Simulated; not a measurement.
Results of a calculation; reference values are marked as such.
Question: The mean radii <r> (bohr) of the occupied orbitals of an atom or ion are listed with their occupations. Level of theory: scalar-relativistic Kohn-Sham, LB94 model potential, spin-polarised, spherical densities, finite nucleus; Fermi nuclear charge, rms radius of each element as measured or else 0.836 A^(1/3) + 0.57 fm (a radial shooting solver on a logarithmic mesh with Libxc functionals).

orbital  occ.      <r>
1s down     1  0.01160
1s up       1  0.01160
2s down     1  0.04862
2s up       1  0.04862
2p down     3  0.04684
2p up       3  0.04684
3s up       1   0.1259
3s down     1   0.1259
3p up       3   0.1326
3p down     3   0.1326
3d up       5   0.1214
3d down     5   0.1214
4s up       1   0.2700
4s down     1   0.2701
4p up       3   0.2955
4p down     3   0.2956
4d up       5   0.3047
4d down     5   0.3049
4f up       7   0.2928
4f down     7   0.2930
5s up       1   0.5396
5s down     1   0.5386
5p up       3   0.6109
5p down     3   0.6093
5d up       5   0.6880
5d down     5   0.6857
6s up       1    1.035
6s down     1    1.035
5f up       6   0.8106

Name the element and its charge. Open shells, if any, are filled with parallel spins first.

Answer: Z = 102, nobelium, charge +16: No16+ in [Hg] 5f6. The 1s radius gives Z: for a bare nucleus <r> = (2 gamma + 1)/(2Z) with gamma = sqrt(1 - (Z/c)^2), 0.01145 bohr for Z = 102, and screening makes it slightly larger (0.01160 here). The occupations add up to 86, and the charge is Z minus that.

The run behind this needed 0.31 s of wall time on one thread (processor not recorded).
